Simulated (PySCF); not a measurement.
By single points with B3LYP-D3(BJ)/def2-TZVP it is the lowest of the spin states computed. This state lies 0.26 eV below the relaxed state of multiplicity 3. The geometry has C3v symmetry (within 0.05 Å) and had no frequency check at the DFT level, so a distortion to lower symmetry isn't ruled out.

B3LYP has the VWN-RPA correlation part, as in Gaussian. 

# FeH12N4O (charge +2), multiplicity 5 (charge 2, multiplicity 5)

All values below come from B3LYP-D3(BJ)/def2-TZVP // r2SCAN-D4/def2-SVP run with PySCF.

```yaml
highest_occupied_spin_orbital: -16.97 eV
charge on the central atom (Mulliken): 0.76 e
charge on the central atom (meta-Löwdin): 1.36 e
spin population on the central atom (Mulliken): 3.06
total_energy: -1564.8469 Ha
cost: around 7 core-minutes (rough)
```

Bond lengths (Å): Fe1–O2 1.607, Fe1–N3 2.092, Fe1–N7 2.092, Fe1–N11 2.092, Fe1–N15 2.116, N3–H4 1.028, N3–H5 1.028, N3–H6 1.028, N7–H8 1.028, N7–H9 1.028, N7–H10 1.028, N11–H12 1.028, N11–H13 1.028, N11–H14 1.028, N15–H16 1.029, N15–H17 1.029, N15–H18 1.029. Angles (°): O2–Fe1–N3 89.0, O2–Fe1–N7 89.0, O2–Fe1–N11 89.0, O2–Fe1–N15 180.0, N3–Fe1–N7 120.0, N3–Fe1–N11 120.0, N3–Fe1–N15 91.0, N7–Fe1–N11 119.9, N7–Fe1–N15 91.0, N11–Fe1–N15 91.0, Fe1–N3–H4 115.6, Fe1–N3–H5 115.4, Fe1–N3–H6 107.7, H4–N3–H5 105.6, H4–N3–H6 105.9, H5–N3–H6 105.8, Fe1–N7–H8 115.6, Fe1–N7–H9 115.4, Fe1–N7–H10 107.7, H8–N7–H9 105.6, H8–N7–H10 105.9, H9–N7–H10 105.8, Fe1–N11–H12 115.6, Fe1–N11–H13 115.4, Fe1–N11–H14 107.7, H12–N11–H13 105.6, H12–N11–H14 105.9, H13–N11–H14 105.8, Fe1–N15–H16 114.4, Fe1–N15–H17 114.4, Fe1–N15–H18 114.4, H16–N15–H17 104.1, H16–N15–H18 104.1, H17–N15–H18 104.1.
Charge +2, spin multiplicity 5.
